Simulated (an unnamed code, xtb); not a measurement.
# A geometry optimisation of CH6FInOSi with r2SCAN-D4/def2-SVP

The starting geometry of this gas-phase singlet has its atoms placed at random.

```xyz
11

C     0.1945    1.9319   -0.1121
F     2.0322   -0.3114   -0.1849
In   -0.2782   -0.1354   -0.3487
O     0.2158   -2.1568   -1.1985
Si   -0.3186   -0.8223    1.8439
H    -1.3095   -0.6781    0.7623
H    -1.9674   -1.3429   -0.6657
H    -1.6472    1.8246   -0.5617
H    -0.5973    1.8192    1.1575
H     0.8824    1.0179   -1.8017
H    -0.6028   -2.5693    0.0795
```

Q: Guess where an optimisation with r2SCAN-D4/def2-SVP ends from this start.

A: It ends as a structure with H6 bridging Si5 and In3, given below by its coordinates. Distances that change by over a tenth: F2–In3 (2.32 → 3.36 Å), In3–Si5 (2.30 → 2.98 Å), In3–H6 (1.61 → 1.95 Å), In3–H7 (2.10 → 1.71 Å), In3–H10 (2.19 → 2.73 Å), Si5–H6 (1.47 → 1.72 Å). Contacts that close: C1–H8 (1.90 → 1.10 Å), C1–H9 (1.50 → 1.10 Å), C1–H10 (2.04 → 1.10 Å), F2–Si5 (3.15 → 1.66 Å), O4–Si5 (3.36 → 1.81 Å), O4–H11 (1.57 → 0.97 Å).

The energy falls by 22.33 eV over 28 steps:

```json
{"step": "1", "E − E(last) (eV)": "22.332"}
{"step": "4", "E − E(last) (eV)": "12.867"}
{"step": "7", "E − E(last) (eV)": "7.887"}
{"step": "10", "E − E(last) (eV)": "3.138"}
{"step": "13", "E − E(last) (eV)": "0.621"}
{"step": "16", "E − E(last) (eV)": "0.167"}
{"step": "19", "E − E(last) (eV)": "0.019"}
{"step": "22", "E − E(last) (eV)": "0.002"}
{"step": "25", "E − E(last) (eV)": "0.000"}
{"step": "28", "E − E(last) (eV)": "0.000"}
```

Final geometry (Å):

```xyz
11

C    -0.2653    1.5995   -0.6741
F     1.2008   -0.3839    1.6715
In   -1.3383   -0.2466   -0.5285
O     0.3636   -1.7284   -0.3257
Si    0.2682   -1.7399    1.4856
H    -1.1870   -0.8281    1.3313
H    -2.5923   -1.2021   -1.1955
H    -0.9140    2.4526   -0.4303
H     0.5557    1.5309    0.0533
H     0.1416    1.7295   -1.6871
H     0.3708   -2.6060   -0.7308
```

From the same start GFN2-xTB ends elsewhere, differing in In3–O4 (2.68 against 2.27 Å here), Si5–H6 (3.08 against 1.72 Å here).

From so rough a start the end depends on the optimiser's path, so another program may land elsewhere. No frequencies were run, so the end isn't proven a minimum. Atoms past krypton carry core potentials, without spin–orbit terms. Run with the unnamed code, 51 s on 2 threads of Intel(R) Xeon(R) 6975P-C (Granite Rapids), with other jobs on the host.
